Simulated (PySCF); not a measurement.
**Two-component Hartree-Fock for Lr⁴⁺ (lawrencium, charge +4)**

Start: [Rn] 5f13; 5f5/2 filled at m_j = -5/2, -3/2, -1/2, +1/2, +3/2, +5/2; 5f7/2 filled at m_j = -5/2, -3/2, -1/2, +1/2, +3/2, +5/2, +7/2. Calculated with PySCF 2.14 in dyall-v2z (26s23p17d12f, 264 functions): generalised Hartree-Fock with the X2C-1e Hamiltonian and a Gaussian nucleus; one run each with spin-orbit coupling (SO) switched off, then screened by Boettger's factors.

```
spinor shell  electrons  ε, spin-free (eV)  ε, screened SO (eV)  weight of nominal j (screened SO)  rms radius, screened SO (bohr)
       1s1/2          2          -154106.7            -153936.6                              1.000                          0.0127
       2s1/2          2           -30381.0             -30326.1                              1.000                          0.0517
       2p1/2          2           -24185.8             -29347.5                              1.000                          0.0427
       2p3/2          4           -24185.8             -22530.1                              1.000                          0.0538
       3s1/2          2            -8070.5              -8052.4                              1.000                           0.133
       3p1/2          2            -6378.6              -7602.7                              1.000                           0.125
       3p3/2          4            -6378.6              -5970.6                              1.000                           0.147
       3d3/2          4            -5108.1              -5287.2                              1.000                           0.127
       3d5/2          6            -5108.1              -4978.5                              1.000                           0.132
       4s1/2          2            -2270.7              -2264.5                              1.000                           0.283
       4p1/2          2            -1713.8              -2052.9                              1.000                           0.280
       4p3/2          4            -1713.8              -1598.6                              1.000                           0.321
       4d3/2          4            -1223.0              -1269.5                              1.000                           0.316
       4d5/2          6            -1223.0              -1188.2                              1.000                           0.327
       4f5/2          6            -742.50              -752.66                              1.000                           0.309
       4f7/2          8            -742.50              -729.77                              1.000                           0.314
       5s1/2          2            -584.39              -582.55                              1.000                           0.571
       5p1/2          2            -402.48              -491.87                              1.000                           0.588
       5p3/2          4            -402.48              -371.82                              1.000                           0.672
       5d3/2          4            -227.19              -238.31                              0.999                           0.735
       5d5/2          6            -227.19              -218.56                              0.999                           0.764
       6s1/2          2            -126.20              -125.95                              1.000                            1.24
       6p1/2          2            -78.075              -94.960                              0.999                            1.35
       6p3/2          4            -78.075              -72.660                              0.998                            1.60
       5f5/2          6            -65.015              -66.493                              0.983                            1.01
       5f7/2          7            -65.015              -62.942                              0.985                            1.04
```

```csv
quantity,spin-free,screened SO
E (hartree),-37483.49607,-37676.97179
M_J,7/2,7/2
⟨J²⟩,15.755,15.755
⟨L²⟩,12.005,12.728
⟨S²⟩,0.750,1.474
```

Each row is a mean over spinors that exchange with the open shell spreads, by up to 7.961 eV (5d5/2).

Breit and QED terms are absent; they matter most for the inner s and p1/2 levels.

Densities and radii are taken from the X2C orbitals without a picture-change correction, which distorts them close to the nucleus.

Without spin-orbit coupling the j labels of p, d and f shells carry no meaning; the spin-free column gives the mean over the occupied spinors of each nl shell.

Time and hardware: of two timed runs behind this, the shorter needed 34 s of wall time and the longer 42 s, on 8 threads of Arm Neoverse V2. The hosts were shared with other jobs. Work shared with other runs, such as the integrals, isn't counted.
